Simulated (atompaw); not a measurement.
# LDA (PW92) PAW (atompaw) dataset for Np, scalar-relativistic all-electron reference.

```
Element                 : Np
Generator               : atompaw 4.2.0.5
Type                    : PAW
Functional              : LDA (PW92)
Relativity              : scalar-relativistic
Frozen core             : [Xe] 4f14 5d10
Valence charge          : 15
Reference configuration : 5f3.5 6s2 6p6 6d1.5 7s2 7p0
Partial waves           : 6s (bound): rc 1.95 bohr; 7s (bound): rc 2.85 bohr; 6p (bound): rc 3.00 bohr; 7p (bound, empty): rc 3.00 bohr; 6d (bound): rc 3.00 bohr; 6d channel at 1.5 Ry: rc 3.00 bohr; 5f (bound): rc 3.00 bohr; 5f channel at 4.9 Ry: rc 1.15 bohr
Local potential         : troulliermartins scheme with l = 4 at 0 Ry, radius 2.15 bohr
Core correction         : smooth core density matched at 2.60 bohr
Augmentation charge     : sinc compensation charge, radius 2.35 bohr; PAW radius 3.00 bohr; waves and projectors: custom polynom2 7 10 vanderbiltortho
```

Poles of the logarithmic derivatives, all-electron (AE) and pseudo (PS). s: poles at -3.7, 2.3 (AE) and -3.7, -0.6, 2.4 (PS) Ry. p: poles at -1.6, 4.0 (AE) and -1.6, 0.4, 4.8 (PS) Ry. d: poles at 0.7 (AE) and 0.7, 3.8 (PS) Ry. f: poles at -0.4, 3.8 (AE) and -0.3, 0.8, 4.5 (PS) Ry. Test radius 3.02 bohr.

- Cutoffs needed: 25 Ry and 50 Ry (the cutoffs (Ry, on a coarse ladder) from which the occupation-weighted sum of valence levels, in a spherical-Bessel basis at the reference potential, stays within 10 and 1 mRy of its value at 400 Ry)
- Ghost test: ghost state, extra bound levels that the all-electron valence spectrum of the same l lacks: s at -8.6 eV; a true bound ghost makes a file unfit for plane-wave use (spherical-Bessel basis up to 400 Ry, 20 bohr box)
- Lowest eigenvalue of the overlap operator: 0.31 (s channel)
- Overlap eigenvalues printed by atompaw (projector basis): 0.177, 2.33, 3.16, 10.6, 91.3, 339, 2.67e+04, 1.29e+05
- Share of each valence orbital outside the PAW sphere: 6s 0 %, 7s 74 %, 6p 3 %, 7p 94 %, 6d 44 %, 5f 3 %

The atompaw run behind this needed 30 s of wall time on one thread (processor not recorded).
